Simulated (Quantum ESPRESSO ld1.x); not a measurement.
Task: Species: the californium ion Cf87+. Configuration: [Ne] 3s1. Calculated with ld1.x of Quantum ESPRESSO 7.5: scalar-relativistic Kohn-Sham, revPBE, spin-unpolarised, spherical densities, point nucleus. Some entries of the table are withheld. Estimate them.

| orbital | occ. | eigenvalue (eV) | <r> (bohr) | <1/r> (bohr^-1) |
|---|---|---|---|---|
| 1s | 2 | -145136 | 0.01235 | 139.1 |
| 2s | 2 | -34851.9 | 0.05129 | (1) |
| 2p | 6 | -29911.9 | (2) | 26.56 |
| 3s | 1 | (3) | 0.1248 | 13.13 |

Result: 
(1) 2s <1/r> (bohr^-1): 33.18
(2) 2p <r> (bohr): 0.04854
(3) 3s eigenvalue (eV): -14260.2

Timing: the run behind this took 0.86 s of wall time on one thread of Intel Xeon at 2.6 GHz. The host was shared, so the time is rough.
